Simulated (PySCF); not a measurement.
Several molecules and their computed UV-vis stick spectra, shuffled. Computed with TDDFT PBE0/def2-SVPD, vertical, gas phase, core orbitals frozen in the response in PySCF 2.14.0, density-fitted response routines. Geometries: GFN2-xTB; one conformer of each isolated species. Triplets are in the Tamm–Dancoff approximation. Ions are computed without counter-ions or solvent.

A. `c1ccoc1/C=C\C=N/[H]`
B. `N#C[C@@H]1CC=CC(=O)C1`
C. `CC(=O)c1cccnc1`
D. `C=C[n+]1cc[nH]c1`
E. `OC1=CC=C(S)S1`

Lowest singlet levels (six at most, fewer where fewer were computed) with oscillator strengths:

1. 3.95 eV (f 0.000); 4.68 eV (f 0.185); 4.86 eV (f 0.003); 5.13 eV (f 0.004); 5.53 eV (f 0.007); 5.60 eV (f 0.000); T1 3.18 eV
2. 3.73 eV (f 0.000); 4.33 eV (f 0.000); 4.88 eV (f 0.003); 5.22 eV (f 0.095); 5.59 eV (f 0.000); 5.62 eV (f 0.176); T1 3.26 eV
3. 4.02 eV (f 0.002); 4.24 eV (f 0.588); 5.63 eV (f 0.059); 5.97 eV (f 0.023); 6.01 eV (f 0.003); 6.40 eV (f 0.002); T1 2.42 eV
4. 3.67 eV (f 0.000); 5.91 eV (f 0.253); 6.45 eV (f 0.004); 6.63 eV (f 0.013); 6.69 eV (f 0.023); 7.13 eV (f 0.002); T1 3.15 eV
5. 5.35 eV (f 0.147); 5.82 eV (f 0.109); 6.88 eV (f 0.195); 7.50 eV (f 0.005); 7.65 eV (f 0.158); 7.87 eV (f 0.000); T1 3.54 eV

Task: Which spectrum belongs to which structure?

Result: 1 = E, 2 = C, 3 = A, 4 = B, 5 = D.
- A: S1 at 4.02 eV, HOMO-1→LUMO (96%); Löwdin shares by element: HOMO carbon 59% or more (atoms not listed hold the other 41%); LUMO carbon 44% or more, nitrogen 16% (atoms not listed hold the other 41%); HOMO -6.40 and LUMO -1.88 eV; point group Cs.
- B: S1 at 3.67 eV, HOMO→LUMO (97%); Löwdin shares by element: HOMO oxygen 61%, carbon 31% or more; LUMO carbon 61% or more, oxygen 22% (atoms not listed hold the other 17%); HOMO -7.73 and LUMO -2.12 eV.
- C: S1 at 3.73 eV, HOMO→LUMO (85%), HOMO-1→LUMO (11%); Löwdin shares by element: HOMO oxygen 35%, nitrogen 28%, carbon 14% or more (atoms not listed hold the other 22%); LUMO carbon 45% or more, oxygen 17% (atoms not listed hold the other 38%); HOMO -7.50 and LUMO -2.03 eV; point group Cs, 3 of its 6 listed states under f = 0.0005.
- D: S1 at 5.35 eV, HOMO→LUMO (97%); Löwdin shares by element: HOMO carbon 63% or more, nitrogen 11% or more (atoms not listed hold the other 26%); LUMO carbon 40% or more, nitrogen 31% (atoms not listed hold the other 29%); HOMO -12.12 and LUMO -6.10 eV; point group Cs, 1 of its 6 listed states under f = 0.0005.
- E: S1 at 3.95 eV, HOMO→LUMO (98%); Löwdin shares by element: HOMO carbon 45% or more, sulfur 26% or more (atoms not listed hold the other 28%); LUMO sulfur 62%, hydrogen 14% or more, carbon 9% or more (atoms not listed hold the other 15%); HOMO -5.78 and LUMO -0.49 eV; point group Cs, 2 of its 6 listed states under f = 0.0005.
B and C have S1 within 0.07 eV of each other; their strongest listed levels stand at 5.91 eV (f 0.253) and 5.62 eV (f 0.176).
A and E have S1 within 0.07 eV of each other; their strongest listed levels stand at 4.24 eV (f 0.588) and 4.68 eV (f 0.185).

Time and hardware: 5 timed runs behind this (TDDFT PBE0/def2-SVPD; inputs of 11 to 16 atoms) took 20 to 49 s of wall time each (median 37 s), on one thread of various Arm Neoverse and Intel Xeon processors (where recorded). Some hosts were shared with other jobs.
